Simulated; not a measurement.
CH3BOSe can be A, `B[Se]C=O`, or B, `BC(O)=[Se]`.

Gas-phase electronic energies from the program, PBE0-D4/def2-TZVP geometries. CCSD(T)/CBS is the MP2 limit (def2-TZVPP, def2-QZVPP) plus CCSD(T) − MP2 in def2-TZVPP, frozen cores. Functionals use def2-TZVPP. For Se outer-core shells are correlated without core-valence functions, which leaves a few kJ/mol of doubt a bond. Scalar relativity is left out up to krypton. One conformer a species, not always the lowest. Close contacts that the SMILES don't draw, and that count in the energies: Se···B 2.31 Å in `BC(O)=[Se]`.

Problem. Which isomer does CCSD(T)/CBS put lower? Give the gap. (Estimate.)

Solution. The program gave: A, by 69.9 kJ/mol.

Problem. Give E(B) − E(A) in kJ/mol with PBE0-D4, ωB97M-V, r2SCAN-D4, LDA (SPW92), B2PLYP, PBE-D4, CCSD/def2-TZVPP. (Best estimate.)

Solution. The program gave: PBE0-D4 60.8, ωB97M-V 67.7, r2SCAN-D4 63.4, LDA (SPW92) 35.4, B2PLYP 72.4, PBE-D4 57.8, CCSD/def2-TZVPP 79.9. None reverses the order clearly.

Problem. Does the order hold for the free energy at 298.15 K (harmonic terms from PBE0-D4)? (Best estimate.)

Solution. The program gave: Yes: G(B) − G(A) = +76.4 kJ/mol, for one conformer each.

Largest T1 diagnostic: 0.019.

From BLYP to BHLYP (50 % exact exchange), in def2-TZVPP and without D4, E(B) − E(A) moves by +4.9 kJ/mol. In def2-TZVPP, CCSD(T) changes the Hartree–Fock value by −25.8 kJ/mol (the triples alone add −5.2 kJ/mol) and MP2 changes it by −30.3 kJ/mol.

Wall-clock times of runs on species here (7 atoms): PBE-D4/def2-TZVPP single point (2 runs), 3 to 3.5 s each; B97M-V/def2-TZVPP single point (2 runs), 10 to 15 s each; MP2/def2-QZVPP single point (2 runs), 21 to 27 s each; PBE0-D4/def2-TZVP vibrational analysis (2 runs), 1.9 to 2.1 min each. They ran on 2 threads of Arm Neoverse V1. The hosts were shared, and the program was a development build.
